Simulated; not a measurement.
C₃H₉FHf (`[CH3][Hf]([CH3])([CH3])[F]`). Charge 0, multiplicity 1. Hf: def2 effective core potential.

Cartesian coordinates in Å:
```
C 1.5980 1.3024 -0.2666
Hf -0.4380 0.4394 -0.1579
C -0.5358 -1.2952 -1.5306
C -0.7523 -0.3107 1.9017
F -1.7561 1.7393 -0.6107
H 2.0966 1.0207 -1.2030
H 1.6092 2.3964 -0.2084
H 2.2201 0.9252 0.5558
H -0.9492 -1.0474 -2.5146
H 0.4634 -1.7200 -1.6933
H -1.1600 -2.0927 -1.1070
H -0.2980 -1.3031 2.0217
H -1.8112 -0.4033 2.1685
H -0.2865 0.3492 2.6445
```

Problem. List the harmonic frequencies (cm⁻¹, unscaled) at PBE0-D4/def2-TZVP. (An estimate is asked.)

Solution. The calculation gave: 16, 26, 56, 123, 130, 131, 142, 142, 394, 431, 432, 497, 506, 506, 523, 532, 535, 648, 1177, 1178, 1183, 1413, 1416, 1417, 1420, 1421, 1421, 3006, 3006, 3009, 3084, 3086, 3086, 3099, 3100, 3102.

Problem. Is this a minimum?

Solution. Yes, all 36 modes are real.

Problem. Give the ideal-gas thermochemistry at 298.15 K and 1 bar (rigid rotor, harmonic oscillator; point group C1, symmetry number 1).

Solution. Zero-point energy 271.5 kJ/mol; H(298) − E = 303.4 kJ/mol; entropy 457.2 J/(mol·K), of which translation 177.3, rotation 115.3, vibration 164.5; G(298) − E = 167.1 kJ/mol. Modes under 100 cm⁻¹ are hindered rotations or soft bends, so the harmonic entropy is rough.

Wall-clock times of runs on this molecule (14 atoms): PBE0-D4/def2-TZVP relaxation, 1.9 min; PBE0-D4/def2-TZVP vibrational analysis, 2.1 min. They ran on 4 threads of AMD EPYC 9R45. The hosts were shared, so the times are rough. The program was a development build.
